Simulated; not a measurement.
Reactions of CH6Al2O, SMILES `[CH3][Al]([OH])[AlH2]`.

Computed with an electronic-structure code on PBE0-D4/def2-TZVP structures; ΔE is electronic, products minus reactants. CBS: MP2 limit from def2 TZ/QZ plus the TZ coupled-cluster correction, frozen cores. This one scheme is used for every species. Double bonds are as drawn, so ΔE can hold a change between cis and trans. DFT in def2-TZVPP. B3LYP here is the variant with VWN-RPA as its local correlation; programs differ in this. Each species was taken in one conformer, which may not be the lowest.

```json
{"reaction": "`[CH3][Al]([OH])[AlH2]` + `C/C=C\\C` → `C/C=C\\CC` + `[OH][AlH][AlH2]`", "ωB97X-V (kJ/mol)": "41", "PBE0-D4 (kJ/mol)": "46", "B3LYP-D4 (kJ/mol)": "45", "B2PLYP (kJ/mol)": "46"}
{"reaction": "`[CH3][Al]([OH])[AlH2]` + H₂ → `[CH3][AlH][OH]` + `[AlH3]`", "ωB97X-V (kJ/mol)": "-22", "PBE0-D4 (kJ/mol)": "-9", "B3LYP-D4 (kJ/mol)": "-21", "B2PLYP (kJ/mol)": "-25"}
{"reaction": "`[CH3][Al]([OH])[AlH2]` + `C/C=C/N` → `C/C=C\\[NH][AlH2]` + `[CH3][AlH][OH]`", "ωB97X-V (kJ/mol)": "-106", "PBE0-D4 (kJ/mol)": "-94", "B3LYP-D4 (kJ/mol)": "-112", "B2PLYP (kJ/mol)": "-113"}
{"reaction": "`[CH3][Al]([OH])[AlH2]` + CH₃OH → `C[O][Al]([CH3])[OH]` + `[AlH3]`", "ωB97X-V (kJ/mol)": "-137", "PBE0-D4 (kJ/mol)": "-121", "B3LYP-D4 (kJ/mol)": "-142", "B2PLYP (kJ/mol)": "-144"}
{"reaction": "`[CH3][Al]([OH])[AlH2]` + `F[SiH2]BC[SiH3]` → `[AlH2][SiH2]BC[SiH3]` + `[CH3][Al]([OH])[F]`", "ωB97X-V (kJ/mol)": "-85", "PBE0-D4 (kJ/mol)": "-92", "B3LYP-D4 (kJ/mol)": "-91", "B2PLYP (kJ/mol)": "-90"}
{"reaction": "`[CH3][Al]([OH])[AlH2]` + NH₃ → `[CH3][Al]([NH2])[OH]` + `[AlH3]`", "ωB97X-V (kJ/mol)": "-91", "PBE0-D4 (kJ/mol)": "-76", "B3LYP-D4 (kJ/mol)": "-93", "B2PLYP (kJ/mol)": "-96"}
{"reaction": "`[CH3][Al]([OH])[AlH2]` + CH₃NH₂ → `C[NH][AlH2]` + `[CH3][AlH][OH]`", "ωB97X-V (kJ/mol)": "-101", "PBE0-D4 (kJ/mol)": "-88", "B3LYP-D4 (kJ/mol)": "-105", "B2PLYP (kJ/mol)": "-107"}
{"reaction": "`[CH3][Al]([OH])[AlH2]` + SiH₄ → `[CH3][Al]([AlH2])[SiH3]` + H₂O", "ωB97X-V (kJ/mol)": "137", "PBE0-D4 (kJ/mol)": "118", "B3LYP-D4 (kJ/mol)": "139", "B2PLYP (kJ/mol)": "145"}
{"reaction": "`[CH3][Al]([OH])[AlH2]` + NH₃ → `[CH3][Al]([NH2])[AlH2]` + H₂O", "ωB97X-V (kJ/mol)": "45", "PBE0-D4 (kJ/mol)": "42", "B3LYP-D4 (kJ/mol)": "45", "B2PLYP (kJ/mol)": "47"}
{"reaction": "`[CH3][Al]([OH])[AlH2]` + `C[SiH](O)F` → `C[SiH](F)[O][AlH2]` + `[CH3][AlH][OH]`", "ωB97X-V (kJ/mol)": "-168", "PBE0-D4 (kJ/mol)": "-151", "B3LYP-D4 (kJ/mol)": "-173", "B2PLYP (kJ/mol)": "-176"}
```

**Question.** Give the CCSD(T)/CBS values in the same order. (Estimate.)

**Answer.** The calculation gave: 44, -17, -109, -136, -90, -91, -101, 133, 41, -169 kJ/mol.

Largest T1 diagnostic: 0.014, for `[AlH2][SiH2]BC[SiH3]`.

Wall times of runs on species here (2 to 15 atoms): PBE0-D4/def2-TZVPP single point (24 runs), 0.05 to 5 s each; B3LYP-D4/def2-TZVPP single point (24 runs), 0.1 to 8 s each; wB97X-V/def2-TZVPP single point (24 runs), 0.15 to 12 s each; PBE0-D4/def2-TZVP relaxation (24 runs), 0.15 s to 3.6 min each; CCSD(T)/def2-TZVPP single point (24 runs), 0.1 s to 17 min each; PBE0-D4/def2-TZVP vibrational analysis (19 runs), 0.15 s to 4.2 min each. They ran on 2 to 4 threads of various AMD EPYC, Arm Neoverse and Intel Xeon processors (where recorded). Some hosts were shared, and the program was a development build.
